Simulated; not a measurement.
Cs2+, 53 electrons, occupied as [Kr] 4d10 5s1 5p5 5d1 (not the ground configuration).

Calculated with a radial shooting solver on a logarithmic mesh with Libxc functionals: scalar-relativistic Kohn-Sham, HCTH/407, spin-polarised, spherical densities, finite nucleus; open shells are filled with parallel spins first (spin-orbit coupling, left out, can overturn this in heavy ions); Fermi nuclear charge, rms radius 4.8041 fm.

Energy parts (eV):
part                      energy
total                 -211957.96
kinetic                223276.46
electron-nucleus      -511767.66
Hartree                 81876.31
exchange-correlation    -5343.07

Orbitals (lengths in bohr, moments of r in powers of bohr; r(90%) holds 90 % of the orbital's charge):
orbital  occ.  eigenvalue (eV)      <r>  r(90%)
1s up       1        -35808.85  0.02612  0.0470
1s down     1        -35808.70  0.02612  0.0470
2s up       1        -5642.868   0.1122   0.173
2s down     1        -5642.744   0.1122   0.173
2p up       3        -5067.428  0.09819   0.160
2p down     3        -5067.289  0.09819   0.160
3s up       1        -1191.933   0.2989   0.439
3s down     1        -1191.790   0.2989   0.439
3p up       3        -1006.506   0.2967   0.445
3p down     3        -1006.350   0.2967   0.445
3d up       5        -734.1292   0.2731   0.428
3d down     5        -733.9684   0.2731   0.428
4s up       1        -242.8980   0.6936   0.997
4s down     1        -242.6101   0.6934   0.997
4p up       3        -183.4378   0.7374    1.07
4p down     3        -183.1385   0.7367    1.07
4d up       5         -96.6920   0.8314    1.26
4d down     5         -96.2183   0.8272    1.25
5s up       1         -46.7798    1.678    2.40
5s down     0         -43.9388    1.680    2.42
5p up       3         -32.4636    1.925    2.78
5p down     2         -29.7016    1.971    2.89
5d up       1         -14.5009    2.693    4.01
5d down     0         -13.3056    2.939    4.31

The highest occupied level is 5d up at -14.501 eV. The configuration is held as typed, so some empty levels lie below it. The spin density at the nucleus is 118.2 e/bohr^3 (1s 0.1, 2s 0.1, 3s -0.1, 4s 0.8, 5s 117.3). The electron density at the nucleus is 3.059e+05 e/bohr^3 (large components only). Summed over all electrons, <r^2> = 47.37 bohr^2, which gives a Langevin (diamagnetic) susceptibility term of -37.5 x 10^-6 cm^3/mol.

Cost: the calculation behind this needed 0.34 s on one thread (processor not recorded).
